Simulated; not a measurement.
Values are calculated unless marked as measured or tabulated.
All-electron atom: Xe17+ in [Kr] 5s1 (not the ground configuration).

Level of theory: Dirac Kohn-Sham, PBE, spin-unpolarised, spherical densities, finite nucleus; Fermi nuclear charge, rms radius 4.7859 fm (a radial shooting solver on a logarithmic mesh with Libxc functionals).

Energy parts (eV):
part                       energy
total                 -199578.846
kinetic                212266.500
electron-nucleus      -469006.004
Hartree                 61819.606
exchange-correlation    -4658.948

Orbitals (lengths in bohr, moments of r in powers of bohr; <r^-3> diverges for s and p1/2; r(max) is where P^2 peaks; r(90%) holds 90 % of the orbital's charge):
| orbital | occ. | eigenvalue (eV) | <r^-3> | r(max) | r(90%) | small-component weight |
|---|---|---|---|---|---|---|
| 1s1/2 | 2 | -34790.35 | - | 0.01715 | 0.0480 | 3.96e-02 |
| 2s1/2 | 2 | -5790.488 | - | 0.09708 | 0.177 | 8.51e-03 |
| 2p1/2 | 2 | -5468.255 | - | 0.07438 | 0.158 | 8.54e-03 |
| 2p3/2 | 4 | -5143.404 | 5574 | 0.07926 | 0.165 | 8.09e-03 |
| 3s1/2 | 2 | -1520.406 | - | 0.2781 | 0.447 | 2.57e-03 |
| 3p1/2 | 2 | -1386.998 | - | 0.2644 | 0.441 | 2.52e-03 |
| 3p3/2 | 4 | -1324.239 | 1102 | 0.2751 | 0.457 | 2.40e-03 |
| 3d3/2 | 4 | -1091.341 | 178.4 | 0.2223 | 0.431 | 2.28e-03 |
| 3d5/2 | 6 | -1077.935 | 164.5 | 0.2254 | 0.436 | 2.25e-03 |
| 4s1/2 | 2 | -578.6356 | - | 0.6356 | 0.944 | 8.90e-04 |
| 4p1/2 | 2 | -528.1166 | - | 0.6434 | 0.970 | 8.45e-04 |
| 4p3/2 | 4 | -512.4067 | 279.1 | 0.6628 | 0.996 | 8.14e-04 |
| 5s1/2 | 1 | -296.9804 | - | 1.226 | 1.70 | 4.02e-04 |

The highest occupied level is 5s1/2 at -296.98 eV. Summed over all electrons, <r^2> = 7.730 bohr^2, which gives a Langevin (diamagnetic) susceptibility term of -6.12 x 10^-6 cm^3/mol.

Run time: the run behind this took 0.1 s of wall time on one thread (processor not recorded).
